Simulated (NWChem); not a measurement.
```json
[
 {"": "A", "SMILES": "CBO", "formula": "CH5BO", "geometry optimised at": "PBE0/def2-SVP"},
 {"": "B", "SMILES": "S(C)[Se]O", "formula": "CH4OSSe", "geometry optimised at": "PBE0/def2-SVP"},
 {"": "C", "SMILES": "C[S][Be][OH]", "formula": "CH4BeOS", "geometry optimised at": "PBE0/def2-SVP"},
 {"": "D", "SMILES": "CS[Te]O", "formula": "CH4OSTe", "geometry optimised at": "PBE0/def2-SVP"}
]
```

Question: Rank by vertical ionisation energy (ΔSCF), lowest first, as NWChem gives it at PBE/def2-SVP; def2 core potentials past Kr. Flexible species stand in one conformer each, which need not be the lowest.

Answer: D (8.20 eV), B (8.64 eV), C (8.96 eV), A (10.69 eV)
